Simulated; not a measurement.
# Which is lower?

Two isomers of CH$_{4}$Al$_{2}$Si, singlet, relaxed at PBE0-D4/def2-TZVP (vibrations not checked).

A:

Al1  (-1.314, 2.115, -0.740)
Al2  (0.014, 0.019, -0.064)
C3  (1.213, -1.439, -0.219)
Si4  (0.628, -1.619, 1.419)
H5  (-0.720, 3.566, -0.482)
H6  (-2.763, 1.983, -1.378)
H7  (1.895, -1.923, -0.910)
H8  (1.047, -2.700, 2.374)
(Å)

B:

```
8
angstrom
C -0.2185 2.1125 -0.2249
Si 1.0991 2.3634 0.9274
Al -0.0245 0.2913 -0.0256
Al -0.3670 -2.2302 -0.2871
H -0.8084 2.8474 -0.7543
H 1.2644 0.6550 1.0997
H 0.4278 -3.0347 -1.4016
H -1.3728 -3.0046 0.6664
```

Computed with an electronic-structure code (basis: def2-TZVPP); correlated methods freeze the cores. B3LYP uses VWN-RPA correlation.

Which structure is lower at CCSD(T), and by how much? (An estimate is asked for; the value comes from the calculation.)

Computed: B, by 0.472 eV (electronic energy, against the other). By their contacts, A is CH₄Al₂Si ([AlH2][Al]1[CH][SiH]1) and B is CH₄Al₂Si ([AlH2][Al]12[H][Si]1[CH]2).

All methods give the same order:

```
   method  E(B) − E(A) (eV)
   PBE-D4            -0.459
r2SCAN-D4            -0.422
  PBE0-D4            -0.447
 B3LYP-D4            -0.498
  wB97M-V            -0.557
       HF            -0.439
      MP2            -0.445
     CCSD            -0.480
  CCSD(T)            -0.472
```

The T1 diagnostic stays at or below 0.018.

Labels in which every atom is bracketed show which atoms are joined, not bond orders.

Wall times with 8 atoms in the input: PBE-D4/def2-TZVPP (2 runs), 2.2 to 3.1 s each; B3LYP-D4/def2-TZVPP (2 runs), 3 to 4.1 s each; PBE0-D4/def2-TZVPP (2 runs), 3.1 to 4.6 s each; r2SCAN-D4/def2-TZVPP (2 runs), 3.7 to 6.5 s each; wB97M-V/def2-TZVPP (2 runs), 9.5 to 15 s each; CCSD(T)/def2-TZVPP (2 runs), 40 to 54 s each. They ran on 2 threads of AMD EPYC 7R13 or Arm Neoverse V2. This isn't a like-for-like benchmark. The hosts were shared, and the program was a development build.
